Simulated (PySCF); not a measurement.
Q: Write Cartesian coordinates for `[Cl][Zn]([Cl])(<-[n]1ccccc1)<-[n]1ccccc1` (ZnCl2(py)2) as optimised with PBE0-D3(BJ)/def2-SVP. (Singlet state.)

A: 
```
atom  x, y, z in Å
Zn1    1.5913    0.0134    1.0851
Cl2    1.0102   -0.0115    3.2340
Cl3    3.4020    0.0574   -0.2114
N4     0.4917    1.6536    0.3661
C5    -0.5186    2.1484    1.0861
C6    -1.2697    3.2317    0.6440
C7    -0.9467    3.8142   -0.5799
C8     0.1177    3.2976   -1.3158
C9     0.8173    2.2108   -0.8033
H10   -0.6919    1.6558    2.0492
H11   -2.0883    3.6132    1.2568
H12   -1.5153    4.6693   -0.9537
H13    0.4114    3.7322   -2.2729
H14    1.6800    1.7639   -1.3098
N15    0.5428   -1.6506    0.3419
C16    0.8755   -2.1742   -0.8410
C17    0.2029   -3.2702   -1.3698
C18   -0.8403   -3.8318   -0.6365
C19   -1.1698   -3.2844    0.6016
C20   -0.4466   -2.1888    1.0601
H21    1.7208   -1.6927   -1.3452
H22    0.5003   -3.6765   -2.3379
H23   -1.3875   -4.6950   -1.0236
H24   -1.9719   -3.7020    1.2127
H25   -0.6274   -1.7198    2.0337
```

Any rigid rotation of these coordinates is as good. Atoms count from 1 in this order. All 8 C–C bonds measure 1.390 to 1.393 Å. All 4 C–N bonds measure 1.336 Å. N4 (nitrogen bonded to 2 C and Zn) is planar (angles 120.1°, 120.0° and 119.8°, sum 360.0°, 0.01 Å off the plane of its three neighbours). Zn1 (zinc bonded to 2 Cl and 2 N) has angles from 101.7° to 140.7°.

Bonds between heavy atoms (Å): Zn1–Cl2 2.226, Zn1–Cl3 2.227, Zn1–N4 2.102, Zn1–N15 2.103, N4–C5 1.336, N4–C9 1.336, C5–C6 1.390, C6–C7 1.393, C7–C8 1.393, C8–C9 1.390, N15–C16 1.336, N15–C20 1.336, C16–C17 1.390, C17–C18 1.393, C18–C19 1.393, C19–C20 1.391.

Method: PySCF, PBE0-D3(BJ)/def2-SVP geometry optimisation, gas phase.

No PBE0-D3(BJ)/def2-SVP frequencies stand behind this structure, so it isn't proved a minimum. Torsions: Cl2–Zn1–N4–C5 -16°, Cl2–Zn1–N15–C16 -164°, Zn1–N4–C5–C6 180°, Zn1–N4–C9–C8 180°, N4–C5–C6–C7 0°.

Hardware: 2 threads of an Intel Xeon 6975P-C, no GPU (shared host). Cost: 6.6 min wall, 15 min CPU, 2.7 GiB resident at most. These figures are those of the optimisation.
